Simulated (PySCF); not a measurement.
C₂F₄, charge +1, doublet, geometry from GFN2-xTB (a state made from the parent by changing its charge; the spin is typed, not shown lowest); CCSD/STO-3G in PySCF.

This input is right and runs as meant.

The PySCF input:
```python
from pyscf import gto, scf, cc

mol = gto.M(
    atom='''
F    -1.352717    0.000828    1.122684
C    -0.708521   -0.026139    0.022923
F    -1.418627   -0.103069   -1.033023
C     0.708521    0.026139   -0.022923
F     1.352717   -0.000828   -1.122684
F     1.418627    0.103069    1.033023
''',
    basis='sto-3g',
    charge=1,
    spin=1,
    verbose=4,
)

mf = scf.UHF(mol)
mf.kernel()

mycc = cc.CCSD(mf)
mycc.kernel()
print('E(CCSD) = %.10f' % mycc.e_tot)
mf.analyze()
```

It converges to -466.88594 Eh.

Edit:
```diff
     charge=1,
-    spin=1,
 )
```

What happens when this is run?

spin was left out for an open shell. The program stops before any SCF cycle: `RuntimeError: Electron number 47 and spin 0 are not consistent`.

Edit:
```diff
 mycc = cc.CCSD(mf)
+mycc.max_cycle = 3
 mycc.kernel()
```

Predict the outcome of the edited job.

mycc.max_cycle is too small. The run doesn't converge: `UCCSD not converged`.

Edit:
```diff
     atom='''
-F    -1.352717    0.000828    1.122684
-C    -0.708521   -0.026139    0.022923
-F    -1.418627   -0.103069   -1.033023
-C     0.708521    0.026139   -0.022923
-F     1.352717   -0.000828   -1.122684
-F     1.418627    0.103069    1.033023
+F    -1.35271688    0.00082784    1.12268403
+C    -0.70852094   -0.02613901    0.02292277
+F    -1.41862743   -0.10306927   -1.03302276
+Cc     0.70852094    0.02613901   -0.02292277
+F     1.35271688   -0.00082784   -1.12268403
+F     1.41862743    0.10306927    1.03302276
 ''',
```

What does the program do after this edit?

The element symbol of atom 4 was typed as Cc. The program stops before any SCF cycle: `RuntimeError: Unsupported atom symbol CC`.

Edit:
```diff
 mf = scf.UHF(mol)
+mf.max_cycles = 200
+mf.conv_tol = 1e-2
 mf.kernel()
```

Predict the outcome of the edited job.

mf.max_cycles is no attribute (max_cycle is), and conv_tol is loose. The run ends without an error and gives nearly the same energy, 49.6 µEh from the correct input's -466.88594 Eh.
